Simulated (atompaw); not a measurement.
Pseudopotential generation for tantalum: PAW (atompaw), LDA (PW92), scalar-relativistic.

Input for atompaw 4.2.0.5:

```
Ta 73
LDA-PW scalarrelativistic loggrid 2001 logderivrange -3 5 201
6 6 5 4 0 0
6 0 1
6 1 0
5 2 3
0 0 0
c
c
c
c
c
v
c
c
c
c
v
c
c
v
c
2
3.00 2.30 2.30 1.95
y
2.4
n
y
0.15
n
y
-0.1
n
custom polynom2 7 10 vanderbiltortho besselshape
3 -0.5 troulliermartins
3.00
3.00
3.00
3.00
3.00
3.00
PWSCFOUT
UPFDX 0.0125d0 UPFXMIN -7.d0 UPFZMESH 73.d0
END
```

Command:

```bash
atompaw < Ta.input > Ta.log
```

Output (summary file):

```
Completed calculations for Ta (AE)

 Exchange-correlation type: LDA, Perdew-Wang correlation

 Radial integration grid is logarithmic
 r0 =   9.3554737E-05 h =   6.8294958E-03   n =      2001 rmax =   8.0000000E+01

 Scalar relativistic calculation

 AEatom converged in  40 iterations
   nz     =  73.00
   delta  =       1.258046846997E-14

 All Electron Orbital energies:
  n  l      occupancy      energy
  1  0      2.0000000E+00 -4.9480808E+03
  2  0      2.0000000E+00 -8.5066065E+02
  3  0      2.0000000E+00 -1.9524628E+02
  4  0      2.0000000E+00 -4.0184877E+01
  5  0      2.0000000E+00 -5.9156867E+00
  6  0      1.0000000E+00 -8.7506514E-01
  2  1      6.0000000E+00 -7.4580188E+02
  3  1      6.0000000E+00 -1.6406397E+02
  4  1      6.0000000E+00 -2.9951453E+01
  5  1      6.0000000E+00 -3.4442626E+00
  6  1      0.0000000E+00 -4.9853763E-01
  3  2      1.0000000E+01 -1.2762011E+02
  4  2      1.0000000E+01 -1.6853269E+01
  5  2      3.0000000E+00 -7.9066352E-01
  4  3      1.4000000E+01 -2.3685742E+00

 Total energy
   Total                    :   -31190.04981514580140

 ---
 Completed calculations for Ta (SC)

 Exchange-correlation type: LDA, Perdew-Wang correlation

 Radial integration grid is logarithmic
 r0 =   9.3554737E-05 h =   6.8294958E-03   n =      2001 rmax =   8.0000000E+01

 Scalar relativistic calculation

 SCatom converged in   5 iterations
   nz     =  73.00
   delta  =       7.529349133949E-16

 Valence Electron Orbital energies:
  n  l      occupancy      energy
   6  0      1.0000000E+00 -8.7506514E-01
   6  1      0.0000000E+00 -4.9853763E-01
   5  2      3.0000000E+00 -7.9066353E-01

 Total energy
   Total                    :   -31190.04981516869520
   Valence                  :     -616.37527864087031

 PAW parameters:
       lmax =            2
         rc =    3.0157205243774672
        irc =         1521
   rc_shape =    2.3105347150828042
    rc_vloc =    2.3105347150828042
    rc_core =    1.9612143828759887
   Vloc: Norm-conserving Troullier-Martins with l= 3;e=  -5.0000E-01
   Projector type: improved polynomial pseudization + Vanderbilt ortho.
   Bessel compensation charge shape zeroed at   2.3105E+00

 Number of basis functions     6
 No.   n  nodes  l      Energy         Cp coeff         Occ
  1    6    5    0   -0.8750651E+00  0.2906342E+01  0.1000000E+01
  2  999    6    0    0.2400000E+01  0.6620956E+00  0.0000000E+00
  3    6    4    1   -0.4985376E+00  0.3117078E+03  0.0000000E+00
  4  999    5    1    0.1500000E+00  0.4230172E+02  0.0000000E+00
  5    5    2    2   -0.7906635E+00 -0.2398502E+01  0.3000000E+01
  6  999    3    2   -0.1000000E+00 -0.2558298E+01  0.0000000E+00

 Eigenvalues of overlap operator (in the basis of projectors):
    1        8.09700532E-01
    2        1.23924501E+00
    3        3.47756194E+00
    4        6.51135531E+00
    5        1.59364144E+03
    6        2.85162585E+03

 Orbital leakage outside PAW augmentation regions
   orb  is_core?  %out_of_sphere
   1 0    T           0.00
   2 0    T           0.00
   3 0    T           0.00
   4 0    T           0.00
   5 0    T           0.03
   6 0    F          46.83
   2 1    T           0.00
   3 1    T          -0.00
   4 1    T           0.00
   5 1    T           0.32
   6 1    F          75.74
   3 2    T           0.00
   4 2    T           0.00
   5 2    F          14.93
   4 3    T           0.02

 Summary of PAW energies
   Total valence energy     :   -616.37530176704763
   Smooth energy            :      4.88620897858529
   One center               :   -621.26151074563290
   Smooth kinetic           :      2.11557104092242
   Vloc energy              :     -0.30041276258281
   Smooth exch-corr         :     -6.85279345249459
   One-center xc            :   -604.54062785889948
```

Note: ghost states, extra bound levels that the all-electron valence spectrum of the same l lacks: s at -58.0 eV, p at -30.7 eV. A true bound ghost makes a file unfit for plane-wave use.

The run took about 14 s on one core of a shared server CPU.
